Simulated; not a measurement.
Reactions of `CBO[SiH](N)F`.

Isolated molecules relaxed with PBE0-D4/def2-TZVP; ΔE leaves out vibrations. CBS: MP2 limit from def2 TZ/QZ plus the TZ coupled-cluster correction, frozen cores. This one scheme is used for every species. DFT in def2-TZVPP. Elements past krypton have def2 core potentials. For Sn outer-core shells are correlated without core-valence functions, which leaves a few kJ/mol of doubt a bond. Each species was taken in one conformer, which may not be the lowest.

```csv
reaction,MP2/CBS(def2) (kJ/mol),PBE-D4 (kJ/mol),HF/CBS(def2) (kJ/mol),B2PLYP (kJ/mol)
`CBO[SiH](N)F` → `N[Si]F` + `CBO`,258,219,259,235
`CBO[SiH](N)F` + `[OH][SnH3]` → `N[SiH](F)[O][SnH3]` + `CBO`,-34,-32,-27,-30
`CBO[SiH](N)F` + `O[SiH2][SiH3]` → `CBO[SiH2][SiH3]` + `N[SiH](O)F`,-3,-2,3,0
`CBO[SiH](N)F` + `NCF` → `CBNCF` + `N[SiH](O)F`,2,2,17,6
`CBO[SiH](N)F` + `C=N` → `C=NBC` + `N[SiH](O)F`,25,7,50,24
`CBO[SiH](N)F` + H₂ → `BC` + `N[SiH](O)F`,126,124,110,121
`CBO[SiH](N)F` + H₂O → `CBO[SiH](O)F` + NH₃,-44,-43,-54,-49
`CBO[SiH](N)F` + PH₃ → `N[SiH](F)P` + `CBO`,88,67,117,92
`CBO[SiH](N)F` + H₂O → `N[SiH](O)F` + `CBO`,-5,-11,-5,-10
`CBO[SiH](N)F` + H₂S → `N[SiH](F)S` + `CBO`,39,26,64,44
```

Q: Give the CCSD(T)/CBS values in the same order. (Best estimate.)

A: the program gave: 244, -34, -3, 3, 29, 123, -45, 89, -4, 43 kJ/mol.

Largest T1 diagnostic: 0.014, for `C=NBC`.

Wall times of runs on species here (2 to 14 atoms): PBE0-D4/def2-TZVPP single point (21 runs), 0.05 to 7 s each on 2 to 4 threads, plus one NVIDIA H100 GPU for one of the runs; PBE0-D4/def2-TZVP vibrational analysis (17 runs), 0.15 s to 4.1 min each on 2 to 4 threads. They ran on various AMD EPYC, Arm Neoverse and Intel Xeon processors (where recorded). Some hosts and some GPUs were shared, so the times are rough. The program was a development build.
